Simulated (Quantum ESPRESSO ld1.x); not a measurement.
Results of a calculation; reference values are marked as such.
Species: Fm+. Configuration: [Hg] 5f12 6p5 7s2 (not the ground configuration).

Level of theory: scalar-relativistic Kohn-Sham, BLYP, spin-unpolarised, spherical densities, point nucleus (ld1.x of Quantum ESPRESSO 7.5).

Energy parts (eV):
total: -945159.7
kinetic: 1161716.1
electron-nucleus: -2438158.3
Hartree: 346300.7
exchange-correlation: -15018.2

Orbitals (lengths in bohr, moments of r in powers of bohr; <r^-3> diverges for s and p1/2; r(90%) holds 90 % of the orbital's charge):
\begin{tabular}{lrrrrr}
orbital & occ. & eigenvalue (eV) & <r^-3> & <r> & r(90%) \\ \hline
1s & 2 & -143017 & - & 0.01196 & 0.0224 \\
2s & 2 & -27642.4 & - & 0.05020 & 0.0788 \\
2p & 6 & -22157.4 & 68450 & 0.04811 & 0.0789 \\
3s & 2 & -7165.92 & - & 0.1299 & 0.191 \\
3p & 6 & -5674.29 & 17170 & 0.1364 & 0.204 \\
3d & 10 & -4557.32 & 1750 & 0.1246 & 0.193 \\
4s & 2 & -1917.77 & - & 0.2790 & 0.399 \\
4p & 6 & -1433.11 & 4716 & 0.3048 & 0.439 \\
4d & 10 & -1007.61 & 445.4 & 0.3149 & 0.464 \\
4f & 14 & -577.211 & 102.7 & 0.3047 & 0.467 \\
5s & 2 & -448.265 & - & 0.5659 & 0.797 \\
5p & 6 & -293.019 & 1219 & 0.6433 & 0.913 \\
5d & 10 & -147.439 & 96.50 & 0.7435 & 1.08 \\
5f & 12 & -15.7913 & 11.54 & 1.095 & 1.76 \\
6s & 2 & -71.0346 & - & 1.245 & 1.77 \\
6p & 5 & -35.2938 & 182.5 & 1.582 & 2.29 \\
7s & 2 & -10.9836 & - & 3.308 & 4.79 \\
\end{tabular}

The highest occupied level is 7s at -10.984 eV. Summed over all electrons, <r^2> = 73.45 bohr^2, which gives a Langevin (diamagnetic) susceptibility term of -58.2 x 10^-6 cm^3/mol.

The calculation behind this took 0.72 s of wall time on one thread (processor not recorded).
